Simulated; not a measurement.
Reactions of `O=C(O)O[SiH2][SiH3]`.

Computed with an electronic-structure code on PBE0-D4/def2-TZVP structures; ΔE is electronic, products minus reactants. CCSD(T)/CBS is the MP2 limit (def2-TZVPP, def2-QZVPP) plus CCSD(T) − MP2 in def2-TZVPP, frozen cores. This one scheme is used for every species, atoms too. DFT in def2-TZVPP. No spin–orbit coupling; open shells (•) take unrestricted orbitals. Spin–orbit coupling would lower the free atoms: a little for C, O, Si. Each species was taken in one conformer, which may not be the lowest.

| reaction | PBE0-D4 (kJ/mol) | CCSD(T)/CBS(def2) (kJ/mol) |
| --- | --- | --- |
| `O=C(O)O[SiH2][SiH3]` + `C#CN` → `NC#C[SiH3]` + `O=C(O)O[SiH3]` | -37 | -45 |
| `O=C(O)O[SiH2][SiH3]` → C• + 6 H• + 3 O• + 2 Si• | 4406 | 4436 |
| `O=C(O)O[SiH2][SiH3]` + `[CH2]1[NH][AlH]1` → `[SiH3][SiH2][N]1[CH2][AlH]1` + `O=C(O)O` | 6 | 12 |
| `O=C(O)O[SiH2][SiH3]` + `NBO` → `OBN[SiH3]` + `O=C(O)O[SiH3]` | -30 | -47 |
| `O=C(O)O[SiH2][SiH3]` + ethanol → `CCO[SiH3]` + `O=C(O)O[SiH3]` | -71 | -89 |
| `O=C(O)O[SiH2][SiH3]` → `O=C(O)O[SiH3]` + `[SiH2]` | 256 | 235 |
| `O=C(O)O[SiH2][SiH3]` + `CCN` → `CCN[SiH3]` + `O=C(O)O[SiH3]` | -32 | -46 |
| `O=C(O)O[SiH2][SiH3]` → `O[SiH2][SiH3]` + carbon dioxide | 8 | -6 |
| `O=C(O)O[SiH2][SiH3]` + `CBO` → `CB(O)[SiH2][SiH3]` + `O=C(O)O` | 79 | 96 |
| `O=C(O)O[SiH2][SiH3]` + NH₃ → `N[SiH2][SiH3]` + `O=C(O)O` | 36 | 44 |

Largest T1 diagnostic: 0.018, for `O=C=O`.

Wall times of runs on species here (3 to 14 atoms): PBE0-D4/def2-TZVPP single point (20 runs), 0.25 to 10 s each on 2 to 4 threads, plus one NVIDIA H100 GPU for one of the runs; PBE0-D4/def2-TZVP vibrational analysis (16 runs), 0.9 s to 5 min each on 2 to 4 threads. They ran on various AMD EPYC, Arm Neoverse and Intel Xeon processors (where recorded). Some hosts and some GPUs were shared, and the program was a development build.
